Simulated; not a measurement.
Values are calculated unless marked as measured or tabulated.
Species: the tin ion Sn2+. Configuration: [Kr] 4d10 4f2 (not the ground configuration). Level of theory: scalar-relativistic Kohn-Sham, AM05, spin-polarised, spherical densities, finite nucleus; open shells are filled with parallel spins first (spin-orbit coupling, left out, can overturn this in heavy ions); Fermi nuclear charge, rms radius 4.6519 fm (a radial shooting solver on a logarithmic mesh with Libxc functionals).

Normalised radial functions P(r) = r R(r), r in bohr:

r,4s up,4s down,4d down
0.002506,0.1199,0.1199,0.0000
0.003396,0.1515,0.1515,0.0001
0.004603,0.1879,0.1880,0.0002
0.006239,0.2271,0.2271,0.0004
0.008455,0.2641,0.2642,0.0008
0.01146,0.2901,0.2902,0.0020
0.01553,0.2907,0.2908,0.0045
0.02105,0.2467,0.2468,0.0100
0.02852,0.1384,0.1385,0.0217
0.03866,-0.0414,-0.0415,0.0456
0.05239,-0.2658,-0.2658,0.0908
0.071,-0.4494,-0.4494,0.1687
0.09623,-0.4540,-0.4541,0.2862
0.1304,-0.1675,-0.1675,0.4289
0.1768,0.3400,0.3400,0.5402
0.2395,0.7165,0.7166,0.5175
0.3246,0.5262,0.5262,0.2620
0.44,-0.2686,-0.2687,-0.2184
0.5963,-1.0870,-1.0872,-0.7402
0.8081,-1.2729,-1.2730,-1.0319
1.095,-0.8448,-0.8447,-0.9657
1.484,-0.3382,-0.3378,-0.6585
2.012,-0.0772,-0.0768,-0.3236
2.726,-0.0088,-0.0087,-0.1075
3.695,-0.0004,-0.0004,-0.0217
5.008,0.0000,0.0000,-0.0022
6.787,0.0000,0.0000,-0.0001
9.198,0.0000,0.0000,0.0000
12.47,0.0000,0.0000,0.0000

4s up: eigenvalue -161.41 eV, 3 radial nodes at r = 0.0364, 0.145, 0.403 bohr, <r> = 0.818 bohr, 90 % of the charge inside 1.18 bohr. 4s down: eigenvalue -161.38 eV, 3 radial nodes at r = 0.0364, 0.145, 0.403 bohr, <r> = 0.818 bohr, 90 % of the charge inside 1.18 bohr. 4d down: eigenvalue -53.047 eV, 1 radial node at r = 0.388 bohr, <r> = 1.07 bohr, 90 % of the charge inside 1.65 bohr.

Time and hardware: the run behind this took 0.16 s (wall time) on one thread (processor not recorded).
